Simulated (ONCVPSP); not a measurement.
**Logarithmic derivatives: Pu, ONCV**

plutonium, optimised norm-conserving Vanderbilt (ONCV), made with ONCVPSP 4.0.1 (PBEsol, scalar-relativistic). Core [Xe] 4f14 5d10, reference 5f6 6s2 6p6 7s2. Waves: 6s+7s: rc 2.70 bohr, ncon 5, nbas 9, qcut 3.8 1/bohr, 2 projectors; 6p: rc 2.25 bohr, ncon 4, nbas 8, qcut 4.8 1/bohr, 2 projectors, debl 1.8 Ha; d scattering state at 0.1 Ha: rc 2.10 bohr, ncon 5, nbas 8, qcut 5.4 1/bohr, 2 projectors, debl 2.9 Ha; 5f: rc 1.65 bohr, ncon 5, nbas 9, qcut 11 1/bohr, 1 projector. Local part: polynomial inside 1.20 bohr (lpopt 4, dvloc0 0 Ha). Core correction: none.

In the d channel the program set the typed energies aside and used 0.050, 2.950 Ha.

The phase is arctan(r·R′/R) of the radial function R(r), unwrapped; energies in Ha, scanned from -3 to 5 Ha. A pole is an energy at which the radial function vanishes at the test radius. The pseudo phase is shifted by a multiple of π to meet the all-electron one at the reference energy, and phase errors are pseudo minus all-electron; the curves can meet again beyond the range given. Levels narrower than the energy grid can be missing from the lists of poles. Where the grid stepped over a known ghost or core level, its pole and its step of π were put in at the level’s energy.

For each channel, where are the poles, and over which energies does the pseudopotential scatter like the atom?

```json
{"channel": "s", "radius (bohr)": "2.75", "reference energy (Ha)": "-0.14", "poles, all-electron": "-1.75, 1.80", "poles, pseudo": "-1.75, -0.90, 1.80", "unbroken range about the reference energy with phases within 0.05 rad": "-0.9 to 3.2", "phase error 1 Ha above the reference energy (rad)": "+0.001"}
{"channel": "p", "radius (bohr)": "2.28", "reference energy (Ha)": "-0.82", "poles, all-electron": "-0.20", "poles, pseudo": "-0.21, 2.95", "unbroken range about the reference energy with phases within 0.05 rad": "below 2.0", "phase error 1 Ha above the reference energy (rad)": "-0.000"}
{"channel": "d", "radius (bohr)": "2.14", "reference energy (Ha)": "0.05", "poles, all-electron": "2.01", "poles, pseudo": "2.00", "unbroken range about the reference energy with phases within 0.05 rad": "below 4.0", "phase error 1 Ha above the reference energy (rad)": "-0.001"}
{"channel": "f", "radius (bohr)": "1.67", "reference energy (Ha)": "-0.07", "poles, all-electron": "0.75", "poles, pseudo": "0.76", "unbroken range about the reference energy with phases within 0.05 rad": "below 2.6", "phase error 1 Ha above the reference energy (rad)": "+0.004"}
```

Note: ghosts flagged at negative energy: s at -24.5 eV; GHOST(+) flagged for p at 82.4 eV, d at 137.0 eV. A true bound ghost makes a file unfit for plane-wave use.

Phases in the s channel:

```
E (Ha)  all-electron  pseudo
 -2.98         1.362   4.504
 -2.54         1.323   4.464
 -2.10         1.200   4.341
 -1.66        -1.685   1.456
 -1.22        -1.854   1.286
 -0.78        -2.011  -2.008
 -0.34        -2.432  -2.432
  0.10        -3.736  -3.735
  0.54        -4.377  -4.376
  0.98        -4.566  -4.565
  1.42        -4.658  -4.658
  1.86        -4.721  -4.721
  2.30        -4.776  -4.778
  2.74        -4.843  -4.851
  3.18        -4.956  -4.993
  3.62        -5.303  -5.672
  4.06        -6.943  -7.398
  4.50        -7.548  -7.672
  4.94        -7.689  -7.763
```

The phases are scanned on a grid, which can step over a narrow ghost, so a range of agreement may be shorter than given.

The ONCVPSP run behind this took 5.8 s of wall time on one thread (processor not recorded).
